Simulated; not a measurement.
The numbers below are computed, except where a source is named.
The europium ion Eu+, configuration [Kr] 4d10 4f8 5s2 5p5 6s1 (not the ground configuration). Code: a radial shooting solver on a logarithmic mesh with Libxc functionals. Model: Dirac Kohn-Sham, PBE, spin-unpolarised, spherical densities, finite nucleus; open shells fill j = l - 1/2 first; Fermi nuclear charge, rms radius 5.1115 fm.

Normalised radial functions P(r) = r R(r) (large component), r in bohr:

```
   r/bohr * 5s1/2 (the largest magnitude, 1, reaches the edge; | marks zero)
 0.002706                             | *
  0.00315                             |  *
 0.003667                             |  *
 0.004304                             |  *
  0.00501                             |  *
 0.005833                             |   *
  0.00679                             |   *
 0.007905                             |   *
 0.009203                             |   *
  0.01071                             |   *
  0.01257                             |   *
  0.01464                             |   *
  0.01704                             |  *
  0.01984                             | *
  0.02309                             |*
  0.02688                             *
   0.0313                            *|
  0.03673                          *  |
  0.04275                        *    |
  0.04977                       *     |
  0.05794                      *      |
  0.06746                      *      |
  0.07853                       *     |
  0.09142                          *  |
   0.1073                             *
   0.1249                             |   *
   0.1454                             |      *
   0.1693                             |        *
   0.1971                             |        *
   0.2294                             |      *
   0.2671                             | *
   0.3134                         *   |
   0.3648                   *         |
   0.4247               *             |
   0.4945               *             |
   0.5756                    *        |
   0.6701                             *
   0.7801                             |         *
   0.9155                             |                  *
    1.066                             |                        *
    1.241                             |                          *
    1.444                             |                        *
    1.682                             |                    *
    1.958                             |              *
    2.279                             |         *
    2.674                             |     *
    3.113                             |  *
    3.625                             |*
     4.22                             *
    4.912                             *
    5.719                             *
    6.657                             *
    7.813                             *
    9.095                             *
    10.59                             *
    12.33                             *
```

5s1/2: eigenvalue -50.152 eV, 4 radial nodes at r = 0.0272, 0.108, 0.282, 0.672 bohr, <r> = 1.39 bohr, 90 % of the charge inside 2.01 bohr.

The run behind this took 0.16 s on one thread (processor not recorded).
